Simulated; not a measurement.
A set of 12 reactions (substitution), with CCSD(T)/CBS values in kJ/mol:

```tsv
reaction	ΔE
`CCC(O)(O)F` + `FCS` → `CSCF` + `CC(O)(O)F`	-4.5
`C[SiH](Cl)[SiH2]O` + `[NH2][Y]([NH2])[OH]` → `C[O][Y]([NH2])[NH2]` + `O[SiH2][SiH2]Cl`	105.1
`[CH3][Al]1[NH][SiH]1C` + `C[Se][SiH2]O` → `CO[SiH2][Se]C` + `C[SiH]1[NH][AlH]1`	97.6
`[GeH3][CH2][TeH]` + CH₃NH₂ → `CN[CH2][GeH3]` + H₂Te	43.7
`CO[CH2][SbH2]` + `N=C=N` → `COCN=C=N` + `[SbH3]`	15.3
`[OH][GeH2][C]1=CN1` + H–F → `FC1=CN1` + `[OH][GeH3]`	122.6
`C=[CH][GaH][Cl]` + `BN[SiH2][SiH3]` → `BN(C=C)[SiH2][SiH3]` + `[Cl][GaH2]`	48.1
`C#CO` + `[SiH3][SeH]` → `C#C[Se][SiH3]` + H₂O	-66.6
`C=N[CH2][GaH][OH]` + H–F → `C=NCF` + `[OH][GaH2]`	60.9
`O[SiH2]C[SiH](O)F` + HCl → `O[SiH](F)CCl` + `O[SiH3]`	104.8
`C=C[SiH2]O[SiH](F)F` + `CBO` → `C=COBC` + `F[SiH](F)O[SiH3]`	84.5
`O=CC1CO1` + `[SiH3]S` → `[SiH3]SC1CO1` + `C=O`	42.5
```

Program: an electronic-structure code. Geometries: PBE0-D4/def2-TZVP. ΔE: electronic, gas phase. CCSD(T)/CBS adds triple-zeta CCSD(T) − MP2 to the extrapolated MP2 energy (def2 sets, frozen cores). This one scheme is used for every species. Functionals use def2-TZVPP. B3LYP here is the variant with VWN-RPA as its local correlation; programs differ in this. Elements past krypton have def2 core potentials. For Ga, Ge, Sb, Se, Te, Y outer-core shells are correlated without core-valence functions, which leaves a few kJ/mol of doubt a bond. Scalar relativity is left out up to krypton. Each species was taken in one conformer, which may not be the lowest.

(1) Give the mean, mean absolute and largest difference (level minus CCSD(T)/CBS, kJ/mol) for: r2SCAN-D4, PBE0-D4, B3LYP-D4, ωB97X-V, ωB97M-V, B2PLYP, PBE, r2SCAN, B3LYP, HF/def2-TZVPP, SCS-MP2/def2-TZVPP, CCSD/def2-TZVPP, MP2/def2-QZVPP, HF/CBS(def2). (Estimate.)

The largest T1 diagnostic in the set is 0.017, for `N=C=N` (customary mark 0.02).

CCSD(T)/CBS is a level of theory with its own doubt, and the functionals carry their triple-zeta basis error, so these figures describe this set and don't rank the functionals.

## Answers

(1) The calculation gave: 
```json
{"level": "r2SCAN-D4", "mean": "-4.9", "mean absolute": "9.0", "largest": "-26.5"}
{"level": "PBE0-D4", "mean": "-4.5", "mean absolute": "8.0", "largest": "-21.5"}
{"level": "B3LYP-D4", "mean": "-6.9", "mean absolute": "9.3", "largest": "-23.9"}
{"level": "ωB97X-V", "mean": "-6.9", "mean absolute": "10.4", "largest": "-24.1"}
{"level": "ωB97M-V", "mean": "-4.2", "mean absolute": "7.3", "largest": "-20.9"}
{"level": "B2PLYP", "mean": "-4.9", "mean absolute": "7.4", "largest": "-18.6"}
{"level": "PBE", "mean": "-6.9", "mean absolute": "11.2", "largest": "-34.9"}
{"level": "r2SCAN", "mean": "-4.9", "mean absolute": "9.4", "largest": "-28.1"}
{"level": "B3LYP", "mean": "-7.6", "mean absolute": "12.7", "largest": "-32.2"}
{"level": "HF/def2-TZVPP", "mean": "-9.1", "mean absolute": "17.1", "largest": "-45.3"}
{"level": "SCS-MP2/def2-TZVPP", "mean": "-2.7", "mean absolute": "2.9", "largest": "-7.3"}
{"level": "CCSD/def2-TZVPP", "mean": "-2.4", "mean absolute": "5.2", "largest": "-11.4"}
{"level": "MP2/def2-QZVPP", "mean": "2.4", "mean absolute": "5.0", "largest": "-10.8"}
{"level": "HF/CBS(def2)", "mean": "-9.5", "mean absolute": "17.0", "largest": "-46.1"}
```

Wall times of runs on species here (2 to 16 atoms): PBE0-D4/def2-TZVPP single point (47 runs), 0.15 to 12 s each on 2 to 4 threads, plus one NVIDIA H100 GPU for 5 of the runs; r2SCAN-D4/def2-TZVPP single point (47 runs), 0.45 to 13 s each on 2 to 4 threads, plus one NVIDIA H100 GPU for 5 of the runs; wB97X-V/def2-TZVPP single point (47 runs), 0.4 to 30 s each on 2 to 4 threads, plus one NVIDIA H100 GPU for 5 of the runs; CCSD(T)/def2-QZVPP single point (12 runs), 0.75 to 33 s each on 2 to 4 threads, plus one NVIDIA H100 GPU for 2 of the runs; PBE0-D4/def2-TZVP relaxation (47 runs), 0.65 s to 3.3 min each on 2 to 4 threads, plus one NVIDIA H100 GPU for 5 of the runs; PBE0-D4/def2-TZVP vibrational analysis (31 runs), 0.8 s to 7 min each on 2 to 4 threads, plus one NVIDIA H100 GPU for one of the runs. They ran on various AMD EPYC, Arm Neoverse and Intel Xeon processors (where recorded). Some hosts and some GPUs were shared, so the times are rough. The program was a development build.
